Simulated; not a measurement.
Q: Coulomb parameter of the 5f shell of the plutonium ion Pu3+ in the model configuration [Rn] 5f4 7p1, as a second difference U = [E(n + 0.5) + E(n - 0.5) - 2 E(n)] / (0.5)^2 with all orbitals relaxed. "Bare": the charge of the atom changes with n. "Screened": the 7p shell takes up the change at fixed total charge, which measures U(5f,5f) + U(7p,7p) - 2 U(5f,7p). Calculated with a radial shooting solver on a logarithmic mesh with Libxc functionals: scalar-relativistic Kohn-Sham, PBE, spin-unpolarised, spherical densities, finite nucleus; Fermi nuclear charge, rms radius 5.8948 fm. Estimate both.

A: U(bare) = 14.636 eV, U(screened by 7p) = 5.283 eV, against the Slater integral F0(5f,5f) = 20.047 eV with frozen orbitals.

Run times: 5 timed runs behind this took 0.23 to 0.24 s of wall time each (median 0.24 s), on one thread (processor not recorded).
